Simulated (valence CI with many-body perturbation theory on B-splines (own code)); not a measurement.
**Forbidden lines of Cf⁴⁹⁺**

Method: configuration interaction combined with many-body perturbation theory (CI+MBPT): three valence electrons over a frozen Dirac-Fock core [Kr] 4d10, a basis of 7 s, 7 p, 7 d, 7 f, 4 g, 2 h functions for each j, with the one-electron correlation potential Σ1 (screened to all orders), the two-electron term Σ2, the three-electron term Σ3, Breit, model QED; selected single and double excitations, second order for the rest, scaled by the run's own slope (own B-spline code, finite nucleus).

The last digits are not significant, and no measured levels were compared; by estimate large intervals hold to a few tenths of a per cent, small ones and those within an open d or f shell to about a per cent. The list stops below the first excitations out of the core.

Lines 1 to 50 of 120 in falling wavelength, among levels below 2172700 cm⁻¹, chosen from the decays that carry over 1 % of a level's rate. Wavelengths and rates use the calculated energies. Electric multipoles are in the length gauge, E1 and E2 with the static RPA response of the core. S is in atomic units (e²a₀⁴ for E2 and M2, e²a₀⁶ for E3), for M1 in squared Bohr magnetons. Weak lines are less certain than strong ones. Lines between different terms over intervals too small for the method are left out, as are lines whose strength nearly cancels. Where a level lies close to another of its J and parity, the split of strength between their lines is uncertain.

Levels are named by their leading jj configuration (3d3/2^4 stands for four electrons in 3d with j = 3/2), which in mixed levels can hold well under half, so a name can repeat and another be missing. Letters in brackets count levels of one name in rising energy.

| λ vac (Å) | Upper | Lower | Type | A (s⁻¹) | S (a.u.) |
| --- | --- | --- | --- | --- | --- |
| 4698 | (4f5/2^2 4f7/2) J=9/2 [b] | (4f5/2^2 4f7/2) J=11/2 [b] | M1 | 6.73e+01 | 2.59e+00 |
| 3619 | (4f5/2^2 4f7/2) J=7/2 [a] | (4f5/2^2 4f7/2) J=9/2 [a] | M1 | 2.91e+02 | 4.09e+00 |
| 3246 | (4f5/2^2 4f7/2) J=15/2 | (4f5/2^2 4f7/2) J=13/2 | M1 | 2.56e+02 | 5.19e+00 |
| 2415 | (4f5/2^3) J=5/2 | (4f5/2^3) J=3/2 | M1 | 5.24e+01 | 1.64e-01 |
| 2270 | (4f5/2^2 4f7/2) J=9/2 [b] | (4f5/2^2 4f7/2) J=7/2 [b] | M1 | 1.14e+03 | 4.94e+00 |
| 2007 | (4f5/2^2 4f7/2) J=1/2 | (4f5/2^2 4f7/2) J=3/2 [a] | M1 | 8.38e+02 | 5.02e-01 |
| 1962 | (4f5/2^2 4f7/2) J=3/2 [b] | (4f5/2^2 4f7/2) J=3/2 [a] | M1 | 1.10e+03 | 1.23e+00 |
| 1874 | (4f5/2^2 4f7/2) J=3/2 [b] | (4f5/2^2 4f7/2) J=5/2 [a] | M1 | 3.98e+02 | 3.89e-01 |
| 1784 | (4f5/2^2 4f7/2) J=13/2 | (4f5/2^2 4f7/2) J=11/2 [a] | M1 | 2.78e+03 | 8.20e+00 |
| 1753 | (4f5/2 4f7/2^2) J=11/2 [b] | (4f5/2 4f7/2^2) J=9/2 [a] | M1 | 9.43e+02 | 2.26e+00 |
| 1744 | (4f5/2^2 4f7/2) J=11/2 [b] | (4f5/2^2 4f7/2) J=13/2 | M1 | 2.91e+02 | 6.87e-01 |
| 1671 | (4f5/2 4f7/2^2) J=7/2 [d] | (4f5/2 4f7/2^2) J=5/2 [b] | M1 | 1.60e+03 | 2.21e+00 |
| 1568 | (4f5/2 4f7/2^2) J=17/2 | (4f5/2 4f7/2^2) J=15/2 | M1 | 1.41e+03 | 3.62e+00 |
| 1437 | (4f5/2 4f7/2^2) J=7/2 [c] | (4f5/2 4f7/2^2) J=9/2 [b] | M1 | 1.17e+03 | 1.03e+00 |
| 1263 | (4f5/2^2 4f7/2) J=11/2 [b] | (4f5/2^2 4f7/2) J=9/2 [a] | M1 | 8.72e+02 | 7.81e-01 |
| 1062 | (4f5/2 4f7/2^2) J=7/2 [c] | (4f5/2 4f7/2^2) J=7/2 [b] | M1 | 4.11e+03 | 1.46e+00 |
| 1037 | (4f5/2 4f7/2^2) J=13/2 [b] | (4f5/2 4f7/2^2) J=13/2 [a] | M1 | 1.20e+03 | 6.95e-01 |
| 1009 | (4f5/2 4f7/2^2) J=7/2 [b] | (4f5/2^2 4f7/2) J=9/2 [b] | M1 | 1.24e+03 | 3.78e-01 |
| 995.3 | (4f5/2^2 4f7/2) J=9/2 [b] | (4f5/2^2 4f7/2) J=9/2 [a] | M1 | 1.64e+03 | 5.99e-01 |
| 942.5 | (4f5/2^3) J=5/2 | (4f5/2^3) J=9/2 | E2 | 2.38e+00 | 9.49e-03 |
| 940.0 | (4f5/2^2 4f7/2) J=5/2 [a] | (4f5/2^3) J=5/2 | M1 | 4.40e+03 | 8.14e-01 |
| 928.0 | (4f5/2 4f7/2^2) J=7/2 [c] | (4f5/2 4f7/2^2) J=7/2 [a] | M1 | 7.41e+03 | 1.76e+00 |
| 919.5 | (4f5/2^2 4f7/2) J=3/2 [a] | (4f5/2^3) J=5/2 | M1 | 2.66e+03 | 3.07e-01 |
| 916.7 | (4f5/2 4f7/2^2) J=7/2 [a] | (4f5/2^2 4f7/2) J=5/2 [b] | M1 | 2.80e+03 | 6.40e-01 |
| 910.5 | (4f5/2^2 4f7/2) J=7/2 [a] | (4f5/2^3) J=5/2 | M1 | 9.00e+02 | 2.01e-01 |
| 892.4 | (4f5/2 4f7/2^2) J=11/2 [a] | (4f5/2^2 4f7/2) J=11/2 [b] | M1 | 3.38e+03 | 1.07e+00 |
| 881.8 | (4f5/2^2 4f7/2) J=11/2 [b] | (4f5/2^2 4f7/2) J=11/2 [a] | M1 | 7.71e+02 | 2.35e-01 |
| 821.8 | (4f5/2 4f7/2^2) J=9/2 [c] | (4f5/2 4f7/2^2) J=7/2 [a] | M1 | 7.44e+03 | 1.53e+00 |
| 814.8 | (4f5/2 4f7/2^2) J=7/2 [b] | (4f5/2^2 4f7/2) J=5/2 [b] | M1 | 1.02e+04 | 1.63e+00 |
| 808.4 | (4f5/2 4f7/2^2) J=9/2 [b] | (4f5/2^2 4f7/2) J=9/2 [b] | M1 | 2.08e+04 | 4.08e+00 |
| 806.4 | (4f5/2 4f7/2^2) J=3/2 [a] | (4f5/2^2 4f7/2) J=3/2 [b] | M1 | 2.05e+03 | 1.60e-01 |
| 802.2 | (4f5/2 4f7/2^2) J=3/2 [a] | (4f5/2^2 4f7/2) J=5/2 [b] | M1 | 7.36e+03 | 5.63e-01 |
| 792.1 | (4f5/2 4f7/2^2) J=13/2 [a] | (4f5/2^2 4f7/2) J=13/2 | M1 | 1.49e+04 | 3.84e+00 |
| 788.2 | (4f5/2 4f7/2^2) J=9/2 [c] | (4f5/2 4f7/2^2) J=9/2 [a] | M1 | 2.52e+03 | 4.58e-01 |
| 775.3 | (4f5/2 4f7/2^2) J=7/2 [d] | (4f5/2 4f7/2^2) J=7/2 [b] | M1 | 1.33e+04 | 1.83e+00 |
| 771.8 | (4f5/2 4f7/2^2) J=7/2 [a] | (4f5/2^2 4f7/2) J=7/2 [b] | M1 | 1.78e+03 | 2.42e-01 |
| 742.4 | (4f5/2^2 4f7/2) J=9/2 [b] | (4f5/2^2 4f7/2) J=11/2 [a] | M1 | 2.60e+02 | 3.94e-02 |
| 735.9 | (4f5/2 4f7/2^2) J=15/2 | (4f5/2^2 4f7/2) J=15/2 | M1 | 3.48e+04 | 8.23e+00 |
| 727.9 | (4f5/2 4f7/2^2) J=11/2 [b] | (4f5/2^2 4f7/2) J=9/2 [b] | M1 | 1.43e+04 | 2.46e+00 |
| 721.4 | (4f5/2^2 4f7/2) J=7/2 [b] | (4f5/2^3) J=5/2 | M1 | 6.79e+04 | 7.56e+00 |
| 701.1 | (4f5/2 4f7/2^2) J=7/2 [d] | (4f5/2 4f7/2^2) J=7/2 [a] | M1 | 1.54e+03 | 1.58e-01 |
| 698.3 | (4f5/2 4f7/2^2) J=7/2 [b] | (4f5/2^2 4f7/2) J=7/2 [b] | M1 | 8.88e+03 | 8.97e-01 |
| 697.7 | (4f5/2 4f7/2^2) J=5/2 [a] | (4f5/2^2 4f7/2) J=3/2 [b] | M1 | 8.62e+03 | 6.51e-01 |
| 676.6 | (4f5/2^2 4f7/2) J=5/2 [a] | (4f5/2^3) J=3/2 | M1 | 5.37e+04 | 3.70e+00 |
| 665.9 | (4f5/2^2 4f7/2) J=3/2 [a] | (4f5/2^3) J=3/2 | M1 | 5.14e+04 | 2.25e+00 |
| 652.9 | (4f5/2 4f7/2^2) J=9/2 [a] | (4f5/2^2 4f7/2) J=7/2 [a] | M1 | 3.29e+04 | 3.40e+00 |
| 649.1 | (4f5/2^2 4f7/2) J=11/2 [a] | (4f5/2^3) J=9/2 | M1 | 1.09e+05 | 1.32e+01 |
| 641.9 | (4f7/2^3) J=15/2 | (4f5/2 4f7/2^2) J=15/2 | M1 | 4.83e+04 | 7.58e+00 |
| 631.5 | (4f5/2 4f7/2^2) J=7/2 [a] | (4f5/2^2 4f7/2) J=7/2 [a] | M1 | 1.93e+04 | 1.44e+00 |
| 630.2 | (4f5/2 4f7/2^2) J=11/2 [b] | (4f5/2^2 4f7/2) J=11/2 [b] | M1 | 4.58e+04 | 5.10e+00 |

The run behind this took 45 s of wall time on one thread of Intel Xeon at 2.3 GHz. The host was shared with other jobs, which can slow a run.
